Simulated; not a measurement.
Program: an electronic-structure code.

input.yaml

```yaml
crystal:
  periodic: [false, false, false]
  atoms:
    - { symbol: Al, position_ang: [-0.998437, 1.360805, 0.376046] }
    - { symbol: C, position_ang: [0.831961, 0.972694, -0.184546] }
    - { symbol: O, position_ang: [-0.030683, -0.25305, 0.005635] }
    - { symbol: Al, position_ang: [0.218296, -1.948781, -0.174665] }
    - { symbol: H, position_ang: [-1.316652, 1.535875, 1.917673] }
    - { symbol: H, position_ang: [-2.097147, 1.667705, -0.722834] }
    - { symbol: H, position_ang: [1.171747, 0.997987, -1.217408] }
    - { symbol: H, position_ang: [1.676655, 0.90823, 0.497522] }
    - { symbol: H, position_ang: [1.64057, -2.426631, -0.632536] }
    - { symbol: H, position_ang: [-1.013211, -2.865933, 0.138012] }
basis:
  gaussian: { orbitals: def2-SVP }
hamiltonian:
  xc: hf
neb:
  order_check: false
  images: 7
  f_tol: 0.03
  max_iterations: 8
  final_atoms:
    - { symbol: H, position_ang: [1.64393102, -2.42282474, -0.63334491] }
    - { symbol: H, position_ang: [-1.00630347, -2.87100071, 0.1470388] }
    - { symbol: H, position_ang: [1.67439021, 0.90316022, 0.49487812] }
    - { symbol: H, position_ang: [1.16767177, 1.0000371, -1.22007191] }
    - { symbol: H, position_ang: [-2.09677302, 1.67983526, -0.72118573] }
    - { symbol: H, position_ang: [-1.31587225, 1.52888374, 1.91936254] }
    - { symbol: Al, position_ang: [0.2202552, -1.94921245, -0.17302433] }
    - { symbol: O, position_ang: [-0.03491519, -0.25350149, -0.00029868] }
    - { symbol: C, position_ang: [0.82970971, 0.97171849, -0.1866721] }
    - { symbol: Al, position_ang: [-0.99899497, 1.36180557, 0.37621721] }
  initial_path: idpp
```

Run as:

```bash
$ dft run input.yaml --threads 1 --pin off --max-ram 2048MiB --backend cpu --events-out ev --progress --plain --runs-dir out
```

Task: What does the program answer?

Result: The program refused the input.

```
Error: 8 input errors — fix all and re-run
  1. invalid value for `neb.final_atoms`: atom 0 is H but atom 0 of crystal.atoms is Al — the final endpoint must list the same atoms in the same order
  2. invalid value for `neb.final_atoms`: atom 1 is H but atom 1 of crystal.atoms is C — the final endpoint must list the same atoms in the same order
  3. invalid value for `neb.final_atoms`: atom 2 is H but atom 2 of crystal.atoms is O — the final endpoint must list the same atoms in the same order
  4. invalid value for `neb.final_atoms`: atom 3 is H but atom 3 of crystal.atoms is Al — the final endpoint must list the same atoms in the same order
  5. invalid value for `neb.final_atoms`: atom 6 is Al but atom 6 of crystal.atoms is H — the final endpoint must list the same atoms in the same order
  6. invalid value for `neb.final_atoms`: atom 7 is O but atom 7 of crystal.atoms is H — the final endpoint must list the same atoms in the same order
  7. invalid value for `neb.final_atoms`: atom 8 is C but atom 8 of crystal.atoms is H — the final endpoint must list the same atoms in the same order
  8. invalid value for `neb.final_atoms`: atom 9 is Al but atom 9 of crystal.atoms is H — the final endpoint must list the same atoms in the same order
```

The run behind this (10 atoms in its input) lasted 0.03 s of wall time on one thread of Arm Neoverse N1. The host was shared, so the time is rough. The program was a development build.
